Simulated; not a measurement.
Results of a calculation; reference values are marked as such.
Correlation energies from several functionals, in hartree. Species: K [Ar] 4s1; Th17+ [Xe] 4f14 5d5; Ar [Ar]; H 1s1. Level of theory: non-relativistic Kohn-Sham, exchange-only B88, spin-polarised, spherical densities, point nucleus (a radial shooting solver on a logarithmic mesh with Libxc functionals). Every spin shell is full or empty, so the densities are truly spherical. Functionals are evaluated on that one density, not self-consistently.

| functional | K | Th17+ | Ar | H |
|---|---|---|---|---|
| PW92 | -1.4878 | -8.3290 | -1.4227 | -0.021969 |
| VWN5 | -1.4946 | -8.3616 | -1.4291 | -0.021929 |
| PZ | -1.4852 | -8.3351 | -1.4207 | -0.022110 |
| Chachiyo | -1.4617 | -8.2475 | -1.3968 | -0.021996 |
| PBE | -0.72956 | -4.7710 | -0.70271 | -0.0056752 |
| LYP | -0.78082 | -4.1465 | -0.75101 | 0 |
| P86 | -0.83268 | -5.4036 | -0.79863 | -0.0023473 |
| PW91 | -0.79804 | -5.1576 | -0.76709 | -0.0062942 |
| r2SCAN | -0.72849 | -4.7913 | -0.69802 | 0 |
| B95 | -0.85353 | -6.1274 | -0.81460 | 0 |

Time and hardware: 4 timed runs behind this needed 0.1 to 0.38 s of wall time each, on one thread (processor not recorded).
